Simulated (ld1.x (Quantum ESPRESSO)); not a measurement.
**Transferability test, ultrasoft potential for palladium (Pd)**

```json
{
 "Element": "palladium (Pd)",
 "Generator": "ld1.x (Quantum ESPRESSO) 7.5",
 "Type": "ultrasoft",
 "Functional": "PBE",
 "Relativity": "scalar-relativistic",
 "Frozen core": "[Ar] 3d10 4s2",
 "Valence charge": "16",
 "Reference configuration": "4p6 4d10 5s0 5p0",
 "Partial waves": "5s (bound, empty): rcut 1.50, rcutus 2.10 bohr; 5s channel at 4.95 Ry: rcut 1.50, rcutus 2.10 bohr; 4p (bound): rcut 1.40, rcutus 1.60 bohr; 5p (bound, empty): rcut 1.40, rcutus 1.60 bohr; 4d (bound): rcut 1.45, rcutus 1.85 bohr; 4d channel at 1.55 Ry: rcut 1.45, rcutus 1.85 bohr",
 "Local potential": "all-electron potential smoothed inside 1.25 bohr (lloc = -1)",
 "Core correction": "none",
 "Augmentation charge": "built from norm-conserving waves at rcut, not smoothed further"
}
```

Energies are relative to the spin-unpolarised reference configuration 4p6 4d10 5s0 5p0; without spin polarisation the order of configurations can differ from experiment. Not all tests gave a result: 1 of 7 tests not solved or not reliable. Left out of the table: 4p6 4d8 5s1 5p0 (solver errors, printed error -3.7 eV).

Its overlap operator is not positive definite in a basis up to 400 Ry (lowest eigenvalue s -0.05), so the file is unfit for use: the generalised eigenproblem breaks down once the basis is large enough, and its test numbers describe a broken file.

```json
{"valence configuration": "4p6 4d9 5s0 5p0", "charge": "+1", "ΔE all-electron (eV)": "9.115", "error AE − PS (meV)": "+17"}
{"valence configuration": "4p6 4d8 5s0 5p0", "charge": "+2", "ΔE all-electron (eV)": "29.934", "error AE − PS (meV)": "+101"}
{"valence configuration": "4p6 4d7 5s0 5p0", "charge": "+3", "ΔE all-electron (eV)": "64.293", "error AE − PS (meV)": "+1231"}
{"valence configuration": "4p6 4d9.5 5s0 5p0", "charge": "+0.5", "ΔE all-electron (eV)": "3.234", "error AE − PS (meV)": "+3.3"}
{"valence configuration": "4p6 4d6 5s0 5p0", "charge": "+4", "ΔE all-electron (eV)": "113.639", "error AE − PS (meV)": "+2106"}
{"valence configuration": "4p6 4d9 5s0 5p1", "charge": "0", "ΔE all-electron (eV)": "5.239", "error AE − PS (meV)": "+53"}
```

Levels in the configuration 4p6 4d7 5s0 5p0:

```tsv
level	all-electron (eV)	pseudo (eV)
4p	-91.441	-90.212
4d	-41.639	-40.920
```

A Bessel basis up to 400 Ry misses an occupied level by 1.11 Ry, so cutoffs and ghosts were not judged.

Time and hardware: the calculation behind this took 2.3 s of wall time on one thread (processor not recorded).
